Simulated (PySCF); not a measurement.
Start geometry of `CCC1=CCC=CC1` (1-ethyl-1,4-cyclohexadiene) from GFN2-xTB (Å):
```
atom  x, y, z in Å
C1     2.6387   -0.4311    0.3384
C2     1.7199    0.1936   -0.7129
C3     0.2784    0.1805   -0.2841
C4    -0.3733    1.2900    0.0290
C5    -1.8072    1.3351    0.4571
C6    -2.5069    0.0335    0.2247
C7    -1.8693   -1.0808   -0.0839
C8    -0.3820   -1.1687   -0.2231
H9     2.4032   -1.4823    0.4850
H10    3.6776   -0.3553    0.0247
H11    2.5263    0.0850    1.2895
H12    1.8248   -0.3591   -1.6508
H13    2.0350    1.2233   -0.8933
H14    0.1296    2.2471   -0.0227
H15   -1.8661    1.5972    1.5222
H16   -2.3265    2.1341   -0.0845
H17   -3.5840    0.0471    0.3213
H18   -2.4116   -2.0030   -0.2445
H19    0.0193   -1.7340    0.6278
H20   -0.1310   -1.7417   -1.1228
```

Question: What comes out of this run: PySCF 2.14.0, PBE0-D3(BJ)/def2-SVP geometry optimisation, gas phase?

Answer: 
```
atom  x, y, z in Å
C1     2.6394   -0.5639    0.4730
C2     1.7615    0.1650   -0.5408
C3     0.2931    0.1418   -0.2167
C4    -0.3866    1.2643    0.0537
C5    -1.8468    1.3182    0.3749
C6    -2.5095   -0.0214    0.3270
C7    -1.8505   -1.1505    0.0578
C8    -0.3816   -1.2032   -0.2202
H9     2.3970   -1.6359    0.5352
H10    3.7031   -0.4856    0.2010
H11    2.5149   -0.1351    1.4797
H12    1.9133   -0.2879   -1.5386
H13    2.0908    1.2130   -0.6247
H14    0.1504    2.2197    0.0374
H15   -1.9965    1.7745    1.3737
H16   -2.3587    2.0154   -0.3169
H17   -3.5857   -0.0579    0.5250
H18   -2.3946   -2.1006    0.0380
H19    0.1076   -1.8704    0.5157
H20   -0.1992   -1.6996   -1.1943
```

The energy falls by 7.8 kJ/mol over 9 energy and gradient evaluations, the largest force component goes from 0.0149 to 1.8e-04 Eh/bohr, and the atoms move by 0.161 Å rms after alignment. The bond that changes most is C3=C4 (fully substituted alkene carbon to alkene CH carbon), which lengthens by 0.016 Å. Bonds longer at the end by more than 0.005 Å: 14 of 20; shorter: 0. Among the angles that change most is H19–C8–H20, from 106.5° to 104.0°. Among the dihedrals that turn most is C4–C3–C8–H19, from -108° to -121°. Rotational constants go from 4231, 1412, 1151 to 4165, 1398, 1133 MHz. The orientation of the end geometry is arbitrary; only internal coordinates are fixed.

The run used 172 basis functions and 57 SCF cycles in all. Hardware: an Arm Neoverse N1 with one thread, no GPU, shared host. Cost: 3.1 min wall.

Not checked by PBE0-D3(BJ)/def2-SVP frequencies. One conformer, not necessarily the lowest.
